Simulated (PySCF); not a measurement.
# Effect of structural changes

Method: PySCF, TDA BHandHLYP/def2-TZVP excited states, vertical, gas phase. Geometry: PBE0-D3(BJ)/def2-SVP.

Each molecule in one low-energy conformer.

Scalar relativity is left out, which matters for the atoms heavier than Zn.

How does the vertical S1–T1 gap change along this series?
- ClC=C=C=CBr (H replaced by Br)
- C#CC=C=C=CCl (H replaced by ethynyl)
- [SiH3]C=C=C=CCl (H replaced by SiH3)


| molecule | S1 (eV) | S1 from | f(S1) | T1 (eV) | T1 from | S1 − T1 (eV) | S0–T1 spin-orbit coupling (cm⁻¹) | S1–T1 spin-orbit coupling (cm⁻¹) |
| --- | --- | --- | --- | --- | --- | --- | --- | --- |
| ClC=C=C=CBr | 4.26 | HOMO→LUMO+1 | 0.000 | 2.37 | HOMO→LUMO | 1.89 | 1.67 | 98.00 |
| C#CC=C=C=CCl | 4.31 | HOMO−1→LUMO | 0.000 | 2.05 | HOMO→LUMO | 2.26 | 0.12 | 21.67 |
| [SiH3]C=C=C=CCl | 4.04 | HOMO−1→LUMO | 0.000 | 2.45 | HOMO→LUMO | 1.59 | 0.14 | 20.84 |

The vertical S1–T1 gap is lowest for [SiH3]C=C=C=CCl and highest for C#CC=C=C=CCl.

Timing: 3 timed runs behind this (inputs of 8 to 11 atoms) needed 24 to 36 s of wall time each, on one thread of Arm Neoverse V1 or Intel Xeon 6975P-C. The hosts were shared with other jobs.
